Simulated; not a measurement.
CCl₃, charge +1, singlet, at a GFN2-xTB geometry (a state made from the parent by changing its charge); R2SCAN/STO-3G.

The program was given this input:
Input:
```yaml
crystal:
  periodic: [false, false, false]
  atoms:
    - {symbol: Cl, position_ang: [-1.08106868, -1.25957903, 0.05118236]}
    - {symbol: C, position_ang: [0.00050238, 0.00065209, 0.02519789]}
    - {symbol: Cl, position_ang: [1.63183799, -0.30694257, -0.02755882]}
    - {symbol: Cl, position_ang: [-0.55094662, 1.56629146, -0.03251692]}
basis:
  gaussian:
    orbitals: STO-3G
hamiltonian:
  xc: r2scan
total_charge: 1
```

**Question.** Predict the main parts of the log of this run.

**Answer.** 
```
Functional definition: r2SCAN
361 factors; integrals over basis functions are off by at most 2.5e-5 eV
mean field evaluation 1: about -38169.0479 eV, gradient 3.1e1 eV
mean field evaluation 2: about -38157.2930 eV, gradient 7.0e1 eV
mean field evaluation 4: about -38172.1339 eV, gradient 1.3e-1 eV
mean field evaluation 8: about -38172.1203 eV, gradient 1.2e-3 eV
mean field -38172.12027087 eV, -1402.7995459620 hartree, gradient 4.0e-5 eV, S^2 0.000000; 0 other end points of the search recorded, 0 dependent functions left out
reference -38172.12027404 eV, -1402.7995460785 hartree; 28, 28 occupied and 4, 4 virtual orbitals, 361 factors
Total energy: -38172.12027404 eV, -1402.7995460785 hartree
```
